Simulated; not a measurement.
Abridged output of a molecular run:

```
Functional definition: HF
1486 factors; integrals over basis functions are off by at most 1.0e-3 eV
mean field evaluation 1: about -55189.7798 eV, gradient 3.3e1 eV
mean field evaluation 2: about -55189.8803 eV, gradient 3.3e1 eV
mean field evaluation 4: about -55193.0847 eV, gradient 4.0e0 eV
mean field evaluation 8: about -55193.1398 eV, gradient 2.8e-1 eV
mean field -55193.14023746 eV, -2028.3104924727 hartree, gradient 1.2e-6 eV, S^2 0.000000; 0 other end points of the search recorded, 0 dependent functions left out
12 core orbitals not correlated: weight in the atoms' cores, before any rotation towards them, 1.000 or more for the frozen orbitals, at most 0.000 for the correlated occupied ones
reference -55193.14023746 eV, -2028.3104924727 hartree; 16, 16 occupied and 225, 225 virtual orbitals, 1486 factors
second order -18.73776255 eV of doubles, -0.00000000 eV of singles
cycle   1  -19.22893886 eV  change   -4.9e-1 eV  update   1.1e-1
cycle   2  -19.84335735 eV  change   -6.1e-1 eV  update   3.3e-2
cycle   3  -19.94924319 eV  change   -1.1e-1 eV  update   1.6e-2
cycle   4  -19.94386004 eV  change    5.4e-3 eV  update   4.6e-3
cycle   5  -19.94310899 eV  change    7.5e-4 eV  update   2.4e-3
cycle   6  -19.94280345 eV  change    3.1e-4 eV  update   9.1e-4
cycle   7  -19.94274537 eV  change    5.8e-5 eV  update   4.4e-4
cycle   8  -19.94279300 eV  change   -4.8e-5 eV  update   1.3e-4
cycle   9  -19.94282487 eV  change   -3.2e-5 eV  update   4.6e-5
cycle  10  -19.94281616 eV  change    8.7e-6 eV  update   1.6e-5
perturbative correction -0.75609643 eV, -0.0277860314 hartree
Total energy: -55213.83915006 eV, -2029.0711634802 hartree
```

Its atoms:

Z-matrix (Å, degrees):
```
C
Ga 1 1.984
C 1 1.523 2 116.7
H 1 1.097 2 106.4 3 -124.4
H 1 1.097 2 106.4 3 124.3
B 2 2.071 1 124.5 3 -0.3
H 2 1.583 1 115.3 3 179.7
H 3 1.093 1 111.7 2 59.8
H 3 1.093 1 111.7 2 -59.9
H 3 1.095 1 112.0 2 180.0
H 6 1.199 2 122.4 1 -90.2
H 6 1.199 2 122.4 1 90.1
```

Question: Which basis set was used?
A. def2-QZVPP
B. def2-TZVPPD
C. def2-TZVPP
D. cc-pV(Q+d)Z

Answer: C. It gives 253 functions.

Question: Write the keys of the input that set method, charge and spin (a neutral closed shell needs none for the last two).

Answer: 
```yaml
correlation: {method: ccsd_t}
```

Wall-clock time of a run on this molecule (12 atoms): CCSD(T)/def2-TZVPP single point, 14 min. It ran on 2 threads of Arm Neoverse V1. The host was shared, so the time is rough. The program was a development build.
